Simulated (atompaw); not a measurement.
## Varying the PAW (atompaw) potential for Pb

Base potential:

```json
{
  "Element": "lead (Pb)",
  "Generator": "atompaw 4.2.0.5",
  "Type": "PAW",
  "Functional": "PBE",
  "Relativity": "scalar-relativistic",
  "Frozen core": "[Xe] 4f14 5d10",
  "Valence charge": "4",
  "Reference configuration": "6s2 6p0 (charge +2)",
  "Partial waves": "6s (bound): rc 1.95 bohr; 6s channel at 2.3 Ry: rc 1.95 bohr; 6p (bound, empty): rc 1.90 bohr; 6p channel at 1.4 Ry: rc 1.95 bohr",
  "Local potential": "bessel scheme, radius 1.35 bohr",
  "Core correction": "smooth core density matched at 1.05 bohr",
  "Augmentation charge": "sinc compensation charge, radius 1.65 bohr; PAW radius 1.95 bohr; waves and projectors: custom polynom2 7 10 vanderbiltortho"
}
```

All-electron outer shells of the reference configuration (PBE, scalar-relativistic, ld1.x):

```tsv
shell	level (eV)	outermost node (bohr)	outermost maximum (bohr)
6s	-27.44	1.01	1.93
6p	-17.17	1.18	2.41
```

Cutoffs, loose and tight: the cutoffs (Ry, on a coarse ladder) from which the occupation-weighted sum of valence levels, in a spherical-Bessel basis at the reference potential, stays within 10 and 1 mRy of its value at 400 Ry. They see the waves, projectors and local potential, not the compensation charge or the core. A dash means not determined.

A true bound ghost makes a file unfit for plane-wave use even where its test errors are small: the radial tests pick states by their node count and pass the ghost by.

| change | outcome | cutoff, loose | cutoff, tight | bound ghosts |
| --- | --- | --- | --- | --- |
| base | generated | 15 Ry | 18 Ry | s, p, d |
| core correction smooth core density matched at 1.66 bohr | generated | 15 Ry | 18 Ry | s, p, d |
| augmentation sinc compensation charge, radius 1.02 bohr; PAW radius 1.95 bohr; waves and projectors: custom polynom2 7 10 vanderbiltortho | generated | 15 Ry | 18 Ry | s, p, d |
| reference 6s1.75 6p2.25 | generated | 18 Ry | 21 Ry | s, p, d |
| wave 6s (bound): rc 1.95 bohr becomes 6s (bound): rc 1.52 bohr | failed: atompaw: The overlap operator has at least one negative eigenvalue! | – | – | – |
| wave 6s channel at 2.3 Ry: rc 1.95 bohr becomes 6s channel at -1.86 Ry: rc 1.95 bohr | generated | 15 Ry | 18 Ry | s, p, d |
| wave 6p channel at 1.4 Ry: rc 1.95 bohr becomes 6p channel at 1.4 Ry: rc 1.38 bohr | failed: atompaw: The overlap operator has at least one negative eigenvalue! | – | – | – |

Timing: 7 timed runs behind this (2 unconverged or failed) lasted 9.8 to 11 s of wall time each (median 11 s), on one thread (processor not recorded).
